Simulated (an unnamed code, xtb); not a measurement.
# C4H4BBrO: 6 structures ranked

6 gas-phase structures of C4H4BBrO, from a drawn sample of its isomers (lower ones may exist). Each was relaxed with GFN2-xTB:

A. `Bc1cocc1Br`, a singlet
B. `Bc1occc1Br`, a singlet
C. `Bc1coc(Br)c1`, a singlet
D. `Bc1cc(Br)co1`, a singlet
E. `Bc1ccc(Br)o1`, a singlet
F. `Bc1ccoc1Br`, a singlet

Question: Make a reasoned guess at their ranking by r2SCAN-D4/def2-SVP single-point energy.

Answer: Calculated order at r2SCAN-D4/def2-SVP: E (0.0), B (0.2), D (4.3), F (17.1), A (17.3), C (20.6) kJ/mol. Less than 1 kcal/mol parts E and B; B and D; F and A; A and C, so the order within those pairs means little.

Energies above the lowest of each column, in kJ/mol; the last columns are at PBE-D3(BJ)/def2-SVP geometries:

| structure | GFN2-xTB | HF/STO-3G | r2SCAN-D4/def2-SVP | PBE-D3(BJ)/def2-SVP | CCSD(T)/def2-SVP + ΔMP2/def2-TZVPP |
| --- | --- | --- | --- | --- | --- |
| E | 4.1 | 0.0 | 0.0 | 0.0 | 0.8 |
| B | 0.0 | 2.9 | 0.2 | 0.3 | 0.0 |
| D | 5.5 | 6.9 | 4.3 | 4.5 | 3.1 |
| F | 13.8 | 8.9 | 17.1 | 17.7 | 11.2 |
| A | 14.3 | 14.0 | 17.3 | 17.7 | 9.1 |
| C | 18.6 | 11.4 | 20.6 | 20.7 | 12.9 |

CCSD(T)/def2-SVP + ΔMP2/def2-TZVPP has B and D and E within 1 kcal/mol of each other at the bottom, and every level picks one of them. CCSD(T)/def2-SVP + ΔMP2/def2-TZVPP orders those it was run on as B (0.0), E (0.8), D (3.1), A (9.1), F (11.2), C (12.9) kJ/mol. Less than 1 kcal/mol parts B and E; E and D; A and F; F and C, so the order within those pairs means little. Flexible structures stand in one conformer each, not always the lowest. ΔMP2 is the change of the MP2 energy from the smaller to the larger basis.

Over these structures GFN2-xTB departs from r2SCAN-D4/def2-SVP by 2.2 kJ/mol on average once a common shift is removed. The r2SCAN-D4/def2-SVP energy: about 2.1 s on a shared host (unnamed code).

Hardware used for the timed runs behind this: 2 threads of Intel Xeon 6975P-C (Granite Rapids). The machines were shared, and the unnamed code was a development build.
